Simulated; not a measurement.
Ge₅C. Charge 0, multiplicity 1. Geometry PBE-D4/def2-SVP; atoms count from 1.

Cartesian coordinates in Å:
```
Ge 2.453 -0.427 0.841
Ge -2.201 1.538 -1.234
Ge -0.753 1.403 0.781
Ge 0.672 -2.095 0.148
Ge -0.812 -0.428 -1.043
C 0.641 0.009 0.507
```

The restricted singlet is unstable towards broken spin symmetry in Hartree–Fock (as tested in another run); at PBE0-D4/def2-TZVP this wasn't settled. Another isomer (singlet) lies 1.92 eV lower at PBE0-D4/def2-TZVP; other spin states weren't run for this one.

Q: Estimate the Mulliken populations from the PBE0/def2-TZVP orbitals of the program.

A: 
```json
{"atom": "Ge1", "charge (e)": "0.12"}
{"atom": "Ge2", "charge (e)": "-0.06"}
{"atom": "Ge3", "charge (e)": "0.15"}
{"atom": "Ge4", "charge (e)": "0.07"}
{"atom": "Ge5", "charge (e)": "0.10"}
{"atom": "C6", "charge (e)": "-0.38"}
```
Mulliken values and Mayer orders depend strongly on the basis.

Q: And the Mayer bond orders between bonded heavy atoms (over 0.3)?

A: Ge1–Ge4 0.83 (2.54 Å); Ge1–C6 1.22 (1.89 Å); Ge2–Ge3 1.08 (2.49 Å); Ge2–Ge5 1.10 (2.41 Å); Ge3–Ge5 0.72 (2.59 Å); Ge3–C6 0.78 (1.99 Å); Ge4–Ge5 0.64 (2.53 Å); Ge4–C6 0.81 (2.13 Å); Ge5–C6 0.51 (2.17 Å).
